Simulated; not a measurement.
A set of 12 reactions (ligand exchange), with CCSD(T)/CBS values in kJ/mol:

```
                                                                                            reaction      ΔE
                                                   `CBC[SeH]` + `C[SiH2]N` → `CBN[SiH2]C` + `C[SeH]`  -104.9
                    `[CH3][Al-]1([CH3])[O]C=CC=[O+]1` + HCl → `[CH3][Al-]1([Cl])[O]C=CC=[O+]1` + CH₄  -186.9
                                                         `[F][GaH][SeH]` + HI → `[F][GaH][I]` + H₂Se   -23.9
                                                 `C[CH](F)[SnH2][F]` + HBr → `[F][SnH2][Br]` + `CCF`  -141.5
                                     `C=C[SiH2][AlH2]` + `NC(O)=S` → `NC(=S)[O][AlH2]` + `C=C[SiH3]`  -110.7
                         `[BH2][AlH][O][SiH2]C` + `CN[SiH3]` → `[BH2][AlH][N](C)[SiH3]` + `C[SiH2]O`    61.7
`[GeH3][GeH2][GeH2][GeH2][GeH3]` + `N[SiH](O)F` → `O[SiH](F)[NH][GeH3]` + `[GeH3][GeH2][GeH2][GeH3]`    33.8
                                                `O=C[SiH2][SiH2]F` + HBr → `O=C[SiH2]Br` + `F[SiH3]`   -99.8
                                        `[NH2][In]([NH2])[NH2]` + HBr → `[NH2][In]([NH2])[Br]` + NH₃  -138.5
                        `[SiH3][SiH2]BC=S` + `[CH3][AlH][OH]` → `[CH3][AlH][O][SiH2][SiH3]` + `BC=S`   -98.0
                             `O[SiH2]O[SiH](F)F` + `C=C[SiH2]O` → `C=C[SiH2]O[SiH](F)F` + `O[SiH2]O`    -6.1
                                    `[SiH3]O[CH](S)[InH2]` + `N=C=O` → `O=C=[N][InH2]` + `[SiH3]OCS`   -95.0
```

Computed with an electronic-structure code on PBE0-D4/def2-TZVP structures; ΔE is electronic, products minus reactants. CCSD(T)/CBS adds triple-zeta CCSD(T) − MP2 to the extrapolated MP2 energy (def2 sets, frozen cores). This one scheme is used for every species. DFT in def2-TZVPP. B3LYP here is the variant with VWN-RPA as its local correlation; programs differ in this. def2 core potentials past Kr. For Br, Ga, Ge, I, In, Se, Sn outer-core shells are correlated without core-valence functions, which leaves a few kJ/mol of doubt a bond. Scalar relativity is left out up to krypton. One conformer a species, not always the lowest. Close contacts that the SMILES don't draw, and that count in the energies: Se···B 2.35 Å in `CBC[SeH]`; S···B 2.18 Å in `[SiH3][SiH2]BC=S`; S···B 2.17 Å in `BC=S`.

Give the mean, mean absolute and largest difference (level minus CCSD(T)/CBS, kJ/mol) for: PBE-D4, r2SCAN-D4, ωB97X-V, ωB97M-V, r2SCAN, B3LYP, HF/def2-TZVPP, MP2/def2-TZVPP, CCSD/def2-TZVPP, CCSD(T)/def2-TZVPP, HF/def2-QZVPP, MP2/def2-QZVPP, SCS-MP2/def2-QZVPP, CCSD/CBS(def2). (Estimate.)

Computed: 
```tsv
level	mean	mean absolute	largest
PBE-D4	9.1	10.4	24.8
r2SCAN-D4	1.6	3.4	7.6
ωB97X-V	-0.9	3.1	-6.4
ωB97M-V	-0.9	1.5	-3.7
r2SCAN	1.4	3.4	7.6
B3LYP	-1.5	4.2	11.3
HF/def2-TZVPP	-17.2	21.9	-46.7
MP2/def2-TZVPP	-1.5	2.6	-7.9
CCSD/def2-TZVPP	-1.2	3.4	-10.2
CCSD(T)/def2-TZVPP	0.9	2.5	6.6
HF/def2-QZVPP	-17.9	22.8	-48.1
MP2/def2-QZVPP	-2.3	3.0	-10.7
SCS-MP2/def2-QZVPP	-4.6	5.4	-10.4
CCSD/CBS(def2)	-2.1	2.9	-7.3
```

The largest T1 diagnostic in the set is 0.021, for `BC=S` (customary mark 0.02).

CCSD(T)/CBS is a level of theory with its own doubt, and the functionals carry their triple-zeta basis error, so these figures describe this set and don't rank the functionals.

Wall-clock times of runs on species here (2 to 17 atoms): PBE-D4/def2-TZVPP single point (46 runs), 0.25 to 37 s each on 2 to 6 threads, plus one NVIDIA H100 GPU for 6 of the runs; r2SCAN-D4/def2-TZVPP single point (46 runs), 0.6 to 47 s each on 2 to 6 threads, plus one NVIDIA H100 GPU for 6 of the runs; wB97X-V/def2-TZVPP single point (46 runs), 0.6 to 23 s each on 2 to 6 threads, plus one NVIDIA H100 GPU for 6 of the runs; CCSD(T)/def2-QZVPP single point (13 runs), 0.95 s to 3.9 min each on 2 threads, plus one NVIDIA H100 GPU for 4 of the runs; CCSD(T)/def2-TZVPP single point (46 runs), 0.25 s to 18 min each on 2 to 6 threads, plus one NVIDIA H100 GPU for 10 of the runs; PBE0-D4/def2-TZVP vibrational analysis (34 runs), 1.5 s to 4 min each on 2 to 4 threads, plus one NVIDIA H100 GPU for 3 of the runs. They ran on various AMD EPYC, Arm Neoverse and Intel Xeon processors (where recorded). Some hosts and some GPUs were shared, so the times are rough. The program was a development build.
